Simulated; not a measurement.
Ionisation ladder of berkelium, from Bk XLV to Bk LXVI. Each ion is in the ground configuration listed by NIST, and IE = E(next ion) - E(this ion). Method: scalar-relativistic Kohn-Sham, exchange-only LDA, spin-polarised, spherical densities, point nucleus; open shells are filled with parallel spins first (spin-orbit coupling, left out, can overturn this in heavy ions); computed with a radial shooting solver on a logarithmic mesh with Libxc functionals.

species        configuration  IE, Delta-SCF (eV)  -e(HOMO) (eV)     HOMO  IE, NIST (eV)    kind  error (eV)
Bk XLV         [Kr] 4d10 4f7              2197.0         2159.3    4f up           2140  theory       +57.0
Bk XLVI        [Kr] 4d10 4f6              2274.6         2236.5    4f up           2240  theory       +34.6
Bk XLVII       [Kr] 4d10 4f5              2353.1         2314.6    4f up           2320  theory       +33.1
Bk XLVIII      [Kr] 4d10 4f4              2432.6         2393.7    4f up           2410  theory       +22.6
Bk XLIX        [Kr] 4d10 4f3              2513.0         2473.6    4f up           2490  theory       +23.0
Bk L           [Kr] 4d10 4f2              2594.2         2554.5    4f up           2580  theory       +14.2
Bk LI          [Kr] 4d10 4f1              2676.3         2636.1    4f up           2670  theory        +6.3
Bk LII             [Kr] 4d10              3109.4         3073.9       4d           3080  theory       +29.4
Bk LIII             [Kr] 4d9              3185.9         3150.2  4d down           3154  theory       +31.9
Bk LIV              [Kr] 4d8              3262.6         3226.8  4d down           3232  theory       +30.6
Bk LV               [Kr] 4d7              3339.7         3303.7  4d down           3315  theory       +24.7
Bk LVI              [Kr] 4d6              3417.0         3381.0  4d down           3393  theory       +24.0
Bk LVII             [Kr] 4d5              3514.4         3477.3    4d up           3469  theory       +45.4
Bk LVIII            [Kr] 4d4              3594.1         3556.8    4d up           3630  theory       -35.9
Bk LIX              [Kr] 4d3              3674.1         3636.6    4d up           3709  theory       -34.9
Bk LX               [Kr] 4d2              3754.4         3716.8    4d up           3797  theory       -42.6
Bk LXI              [Kr] 4d1              3835.0         3797.2    4d up           3877  theory       -42.0
Bk LXII                 [Kr]              4308.7         4272.6       4p           4202  theory      +106.7
Bk LXIII   [Ar] 3d10 4s2 4p5              4387.8         4351.9  4p down           4281  theory      +106.8
Bk LXIV    [Ar] 3d10 4s2 4p4              4465.7         4430.5  4p down           4365  theory      +100.7
Bk LXV     [Ar] 3d10 4s2 4p3              4565.7         4528.6    4p up           4445  theory      +120.7
Bk LXVI    [Ar] 3d10 4s2 4p2              4646.2         4609.4    4p up           4940  theory      -293.8

Reference values: NIST Atomic Spectra Database (exp. = measured, semi-emp. = semi-empirical, theory = theoretical value adopted there). The ionisation energy per charge of the ion left behind rises most, in proportion, at Bk LII ([Kr] 4d10), from 52.476 to 59.797 eV. Open shells are spherical and high-spin; term and fine-structure splittings are not resolved. Spin-orbit splitting is averaged out at the scalar-relativistic level.

Time and hardware: 23 timed runs behind this took 0.16 to 0.22 s of wall time each (median 0.19 s), on one thread (processor not recorded).
